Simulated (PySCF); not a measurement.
**SMILES C#C/C(Br)=C\Br, C4H2Br2**

Molfile (atoms numbered from 1):
```
C4H2Br2
     RDKit          3D

  8  7  0  0  0  0  0  0  0  0999 V2000
    1.6995    1.2784    0.5630 C   0  0  0  0  0  0  0  0  0  0  0  0
    0.8792    0.4051    0.4731 C   0  0  0  0  0  0  0  0  0  0  0  0
   -0.0488   -0.6408    0.3731 C   0  0  0  0  0  0  0  0  0  0  0  0
    0.6862   -2.4126    0.4632 Br  0  0  0  0  0  0  0  0  0  0  0  0
   -1.3675   -0.5080    0.2244 C   0  0  0  0  0  0  0  0  0  0  0  0
   -2.1985    1.1771    0.1241 Br  0  0  0  0  0  0  0  0  0  0  0  0
    2.3983    2.0570    0.6390 H   0  0  0  0  0  0  0  0  0  0  0  0
   -2.0395   -1.3468    0.1505 H   0  0  0  0  0  0  0  0  0  0  0  0
  1  2  3  0
  2  3  1  0
  3  4  1  0
  3  5  2  0
  5  6  1  0
  1  7  1  0
  5  8  1  0
M  END
```

Level of theory: GIAO BHandHLYP/pcSseg-1 magnetisability, rotational g tensor and spin-rotation constants, non-relativistic, gas phase in PySCF 2.14.0. Geometry: GFN2-xTB.

The calculation is non-relativistic, which matters for the atoms heavier than Zn.

(1) Give the nuclear spin-rotation constants along the inertial axes (H = +C I·J) beside the isotropic shieldings.

(2) How do the rotational constants and the g tensor change when H7, H8 are replaced by deuterium?

## Answers

(1) Rotational constants 3.0578, 0.5962, 0.4989 GHz. A star marks the isotopologue with that one atom substituted, in its own axes.
| atom | isotope | Caa (kHz) | Cbb (kHz) | Ccc (kHz) | mean (kHz) | σ (ppm) |
| --- | --- | --- | --- | --- | --- | --- |
| Br4 | 79Br | 1.639 | 1.520 | 1.369 | 1.509 | 1851.3 |
| Br6 | 79Br | 2.094 | 1.473 | 0.932 | 1.500 | 2027.1 |
| H7 | 1H | -0.349 | 0.026 | -0.059 | -0.127 | 28.3 |
| H8 | 1H | -0.311 | 0.053 | -0.053 | -0.104 | 25.0 |
| C1 | 13C* | 0.926 | 0.098 | 0.165 | 0.396 | 84.5 |
| C2 | 13C* | 1.098 | -0.021 | 0.185 | 0.421 | 109.1 |
| C3 | 13C* | 1.180 | 0.218 | 0.090 | 0.496 | 56.8 |
| C5 | 13C* | 1.265 | 0.243 | 0.091 | 0.533 | 41.6 |

For the geometry as given, no vibrational averaging.

(2) Constants 2.7581, 0.5961, 0.4902 GHz; g -0.0086, -0.0068, -0.0023, against -0.0096, -0.0068, -0.0024 before.

The PySCF run behind this (8 atoms in its input) took 20 s of wall time on one thread of Arm Neoverse V2, with a peak memory of 0.78 GiB. The host was shared, so the time is rough.
